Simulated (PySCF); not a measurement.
In2(mu-F)2(F)4 (F₆In₂), SMILES [F][In]([F])[F].[In]([F])([F])[F] (of the two monomers; the molecule is their bridged dimer), neutral, multiplicity 1.

Coordinates come from a B3LYP-D3(BJ)/def2-SVP optimisation. The isomer is the one that the SMILES or the coordinates give; other isomers of the formula were not compared. The def2 effective core potentials stand for the cores of In; spin–orbit coupling is left out.

Method: TDA-ωB97X/def2-SVPD (PySCF).

Vertical excitations.  State labels are in the subgroup D2h.

```tsv
state	symmetry	energy (eV)	λ (nm)	f	main pairs
S1	B1g	6.62	187	0.000	HOMO−3→LUMO 64 %, HOMO−4→LUMO+1 32 %
S2	Au	6.62	187	0.000	HOMO−4→LUMO 64 %, HOMO−3→LUMO+1 32 %
S3	B3g	6.65	186	0.000	HOMO→LUMO 61 %, HOMO−1→LUMO+1 28 %
S4	B2u	6.67	186	0.027	HOMO−1→LUMO 59 %, HOMO→LUMO+1 29 %
S5	B1u	6.73	184	0.141	HOMO−2→LUMO 63 %, HOMO−5→LUMO+1 31 %
S6	Ag	6.78	183	0.000	HOMO−5→LUMO 63 %, HOMO−2→LUMO+1 30 %
T1	B3g	6.13	202	0	HOMO→LUMO 60 %, HOMO−1→LUMO+1 34 %
T2	B2u	6.13	202	0	HOMO−1→LUMO 60 %, HOMO→LUMO+1 34 %
```
Triplets are in the Tamm–Dancoff approximation.
